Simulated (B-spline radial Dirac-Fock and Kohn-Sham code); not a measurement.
**X-ray scattering factor of Fe²⁺**

System: Fe²⁺, [Ar] 3d4 4s2 (not the ground configuration).

These are calculated numbers from a B-spline atomic structure program; the model is Dirac-Fock densities. f₀ is the Fourier transform of the spherical electron density, S the Waller-Hartree incoherent function, and s = sin θ/λ.

| s (Å⁻¹) | f₀ | S |
| --- | --- | --- |
| 0 | 24.000 | 0.000 |
| 0.05 | 23.574 | 0.624 |
| 0.1 | 22.441 | 2.023 |
| 0.15 | 20.924 | 3.464 |
| 0.2 | 19.314 | 4.728 |
| 0.25 | 17.764 | 5.917 |
| 0.3 | 16.318 | 7.090 |
| 0.35 | 14.972 | 8.216 |
| 0.4 | 13.723 | 9.262 |
| 0.45 | 12.578 | 10.220 |
| 0.5 | 11.544 | 11.095 |
| 0.6 | 9.832 | 12.636 |
| 0.7 | 8.573 | 13.922 |
| 0.8 | 7.677 | 14.977 |
| 0.9 | 7.035 | 15.838 |
| 1 | 6.548 | 16.553 |
| 1.1 | 6.145 | 17.167 |
| 1.2 | 5.781 | 17.709 |
| 1.4 | 5.086 | 18.651 |
| 1.6 | 4.408 | 19.446 |
| 1.8 | 3.774 | 20.112 |
| 2 | 3.213 | 20.660 |
| 2.5 | 2.205 | 21.616 |
| 3 | 1.660 | 22.191 |
| 3.5 | 1.377 | 22.576 |
| 4 | 1.213 | 22.866 |
| 5 | 0.996 | 23.289 |
| 6 | 0.813 | 23.567 |

f₀ starts at the number of electrons, 24, and has fallen to half at s ≈ 0.48 Å⁻¹. The sum of ⟨r²⟩ over the electrons is 23.87 bohr².
